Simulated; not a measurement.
Relaxation of a periodic cell of 33 atoms, C32Br (surface graphene monolayer, adsorbate Br), to a largest force component of 0.03 eV/Å in at most 60 steps.

Theory: DFT PBE-D3(BJ), scalar-relativistic, plane waves, PAW. Settings: cutoff 420 eV, k mesh 2x2x1, gaussian smearing 0.02 eV, spin collinear.

```xyz
33
Lattice="9.8640 0.0000 0.0000 -4.9320 8.5425 0.0000 0.0000 0.0000 12.0000" Properties=species:S:1:pos:R:3
C 0.000 0.000 1.000
C 1.233 0.712 1.000
C -1.233 2.136 1.000
C 0.000 2.847 1.000
C -2.466 4.271 1.000
C -1.233 4.983 1.000
C -3.699 6.407 1.000
C -2.466 7.119 1.000
C 2.466 0.000 1.000
C 3.699 0.712 1.000
C 1.233 2.136 1.000
C 2.466 2.847 1.000
C 0.000 4.271 1.000
C 1.233 4.983 1.000
C -1.233 6.407 1.000
C 0.000 7.119 1.000
C 4.932 0.000 1.000
C 6.165 0.712 1.000
C 3.699 2.136 1.000
C 4.932 2.847 1.000
C 2.466 4.271 1.000
C 3.699 4.983 1.000
C 1.233 6.407 1.000
C 2.466 7.119 1.000
C 7.398 0.000 1.000
C 8.631 0.712 1.000
C 6.165 2.136 1.000
C 7.398 2.847 1.000
C 4.932 4.271 1.000
C 6.165 4.983 1.000
C 3.699 6.407 1.000
C 4.932 7.119 1.000
Br 4.730 0.348 2.970
```

Task: Where does it end, and by what steps?

Result: It converged. The force dipped under the threshold on the way, but the program's further checks kept it going. Limits of this set-up: slab without dipole correction. After 9 steps the energy has fallen by 2.297 eV; Br33 moved furthest, 1.08 Å. Parted: C10–Br33, C17–Br33.

```csv
step,energy less start (eV),largest force component (eV/Å),accepted
0,0.0000,6.750,yes
1,-1.2084,3.776,yes
2,-1.7802,1.826,yes
3,-2.0730,1.059,yes
4,-2.2367,0.433,yes
5,-2.2861,0.128,yes
6,-2.2951,0.123,yes
7,-2.2971,0.027,yes
8,-2.2971,0.027,yes
9,-2.2974,0.009,yes
```

```xyz
33
Lattice="9.8640 0.0000 0.0000 -4.9320 8.5425 0.0000 0.0000 0.0000 12.0000" Properties=species:S:1:pos:R:3
C -0.007 0.010 0.964
C 1.227 0.722 0.964
C -1.240 2.146 0.966
C -0.007 2.858 0.967
C -2.473 4.282 0.964
C -1.239 4.994 0.964
C -3.703 6.419 0.967
C -2.473 7.129 0.968
C 2.459 0.012 0.968
C 3.687 0.725 0.980
C 1.227 2.146 0.966
C 2.460 2.857 0.964
C -0.007 4.282 0.966
C 1.226 4.994 0.965
C -1.239 6.416 0.968
C -0.007 7.123 0.981
C 4.925 0.010 1.011
C 6.163 0.725 0.980
C 3.691 2.146 0.967
C 4.926 2.858 0.967
C 2.460 4.282 0.964
C 3.691 4.992 0.966
C 1.226 6.416 0.968
C 2.460 7.129 0.968
C 7.392 0.012 0.967
C 8.624 0.722 0.964
C 6.160 2.146 0.967
C 7.391 2.857 0.963
C 4.926 4.279 0.966
C 6.160 4.992 0.966
C 3.690 6.419 0.967
C 4.925 7.131 0.966
Br 4.938 0.017 3.974
```

Time of the run: 3.3 min on 4 threads of Intel(R) Xeon(R) Platinum 8375C CPU @ 2.90GHz (Ice Lake), on a shared host, peak memory 3.3 GiB.
